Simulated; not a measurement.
Results of a calculation; reference values are marked as such.
Kinetic energies: the exact non-interacting value of the Kohn-Sham orbitals and orbital-free approximations, as 100 (|E| - |E exact|)/|E exact|, negative where the magnitude is too small. Species: Au+ [Xe] 4f14 5d10; O4+ [He] 2s2; Xe [Xe]. Level of theory: non-relativistic Kohn-Sham, PBE, spin-polarised, spherical densities, point nucleus (a radial shooting solver on a logarithmic mesh with Libxc functionals). Every spin shell is full or empty, so the densities are truly spherical. Functionals are evaluated on that one density, not self-consistently.

functional,Au+,O4+,Xe
exact (hartree),17864.5,68.2089,7231.63
Thomas-Fermi,-4.65,-10.68,-5.19
von Weizsacker,-64.44,-10.66,-59.48
TF + vW,+30.91,+78.66,+35.33
TF + vW/9,-0.69,-0.75,-0.68
LC94,+0.01,-0.72,+0.06
APBEK,+0.04,-0.69,+0.10
Perdew 92,-0.69,-0.73,-0.68
Thakkar,-0.79,-0.53,-0.61
Pearson,-0.85,-4.82,-0.91
LKT,+15.98,+50.60,+18.61
PG1,+12.46,+43.38,+14.60
DePristo-Kress,-0.21,-2.04,-0.12

Timing: 3 timed runs behind this took 0.13 to 0.41 s of wall time each, on one thread (processor not recorded).
